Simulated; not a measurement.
Reactions of FH₅OSi₂ (`O[SiH2][SiH2]F`).

Computed with an electronic-structure code on PBE0-D4/def2-TZVP structures; ΔE is electronic, products minus reactants. CCSD(T)/CBS is the MP2 limit (def2-TZVPP, def2-QZVPP) plus CCSD(T) − MP2 in def2-TZVPP, frozen cores. This one scheme is used for every species. DFT in def2-TZVPP. For Br outer-core shells are correlated without core-valence functions, which leaves a few kJ/mol of doubt a bond. Scalar relativity is left out up to krypton. Each species was taken in one conformer, which may not be the lowest.

```json
{"reaction": "`O[SiH2][SiH2]F` + `N[SiH](F)F` → `F[SiH2]N[SiH](F)F` + `O[SiH3]`", "CCSD(T)/CBS(def2) (kcal/mol)": "?"}
{"reaction": "`O[SiH2][SiH2]F` + PH₃ → `O[SiH2][SiH2]P` + H–F", "CCSD(T)/CBS(def2) (kcal/mol)": "21.7"}
{"reaction": "`O[SiH2][SiH2]F` + `C[SiH2][Zn][NH2]` → `C[SiH2][SiH2][SiH2]F` + `[NH2][Zn][OH]`", "CCSD(T)/CBS(def2) (kcal/mol)": "11.7"}
{"reaction": "`O[SiH2][SiH2]F` + `[OH][AlH2]` → `O[SiH2][O][AlH2]` + `F[SiH3]`", "CCSD(T)/CBS(def2) (kcal/mol)": "?"}
{"reaction": "`O[SiH2][SiH2]F` + `CN[SiH2]Cl` → `CN([SiH2]O)[SiH2]Cl` + `F[SiH3]`", "CCSD(T)/CBS(def2) (kcal/mol)": "-20.4"}
{"reaction": "`O[SiH2][SiH2]F` + H₂ → `O[SiH2][SiH3]` + H–F", "CCSD(T)/CBS(def2) (kcal/mol)": "23.3"}
{"reaction": "`O[SiH2][SiH2]F` + HBr → `O[SiH2][SiH2]Br` + H–F", "CCSD(T)/CBS(def2) (kcal/mol)": "4.7"}
{"reaction": "`O[SiH2][SiH2]F` + HCl → `O[SiH2][SiH2]Cl` + H–F", "CCSD(T)/CBS(def2) (kcal/mol)": "?"}
{"reaction": "`O[SiH2][SiH2]F` + H₂S → `F[SiH2][SiH2]S` + H₂O", "CCSD(T)/CBS(def2) (kcal/mol)": "4.5"}
{"reaction": "`O[SiH2][SiH2]F` → `O[SiH3]` + `F[SiH]`", "CCSD(T)/CBS(def2) (kcal/mol)": "44.6"}
```

**Question.** Fill in the missing values. (Estimate.)

**Answer.** The program gave: `O[SiH2][SiH2]F` + `N[SiH](F)F` → `F[SiH2]N[SiH](F)F` + `O[SiH3]`: -22.4 kcal/mol; `O[SiH2][SiH2]F` + `[OH][AlH2]` → `O[SiH2][O][AlH2]` + `F[SiH3]`: -36.2 kcal/mol; `O[SiH2][SiH2]F` + HCl → `O[SiH2][SiH2]Cl` + H–F: +5.6 kcal/mol.

Largest T1 diagnostic: 0.017, for `[NH2][Zn][OH]`.

Wall-clock times of runs on species here (2 to 14 atoms): PBE0-D4/def2-TZVPP single point (25 runs), 0.05 to 7.5 s each on 2 to 4 threads, plus one NVIDIA H100 GPU for 2 of the runs; PBE0-D4/def2-TZVP vibrational analysis (21 runs), 0.15 s to 4.9 min each on 2 to 4 threads. They ran on various AMD EPYC, Arm Neoverse and Intel Xeon processors (where recorded). Some hosts and some GPUs were shared with other jobs. The program was a development build.
